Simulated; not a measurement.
Calculated with an electronic-structure code (gas phase, PBE0-D4/def2-TZVP geometries, no zero-point term in ΔE). CCSD(T)/CBS adds triple-zeta CCSD(T) − MP2 to the extrapolated MP2 energy (def2 sets, frozen cores). DFT in def2-TZVPP. One conformer a species, not always the lowest.

`CO[SiH2]Cl` + `C=C[SiH](N)Cl` → `CO[SiH](Cl)Cl` + `C=C[SiH2]N`  (redistribution)

Question: Is it downhill or uphill in electronic energy at CCSD(T)/CBS, and by how much? (An estimate is asked.)

Answer: Computed: Uphill: ΔE = +0.13 eV.

Question: What do these levels give: CAM-B3LYP-D4, ωB97X-V, PBE-QIDH, PBE, BLYP, LC-ωPBE? (An estimate is asked.)

Answer: the program gave: CAM-B3LYP-D4 0.12, ωB97X-V 0.12, PBE-QIDH 0.12, PBE 0.12, BLYP 0.12, LC-ωPBE 0.11 eV.

Question: What do rigid-rotor, harmonic-oscillator terms from PBE0-D4/def2-TZVP frequencies (298.15 K, 1 bar) make of the CCSD(T)/CBS value? (An estimate is asked.)

Answer: Computed: ΔZPE = -0.02 eV, ΔH = +0.11 eV, ΔS = 7 J/(mol·K), ΔG = +0.09 eV.

Largest T1 diagnostic among the species: 0.011.

Leaving LDA and LC-ωPBE aside and taking each functional with its dispersion term where it has one, the values, not all of them listed here, spread over 0.02 eV, from B97M-V to B2PLYP.

Wall-clock times of runs on species here (9 to 11 atoms): PBE0-D4/def2-TZVPP single point (4 runs), 3.3 to 6.5 s each; PBE0-D4/def2-TZVP vibrational analysis (4 runs), 2 to 5.3 min each. They ran on 2 to 4 threads of Arm Neoverse V1 (where recorded). Some hosts were shared with other jobs. The program was a development build.
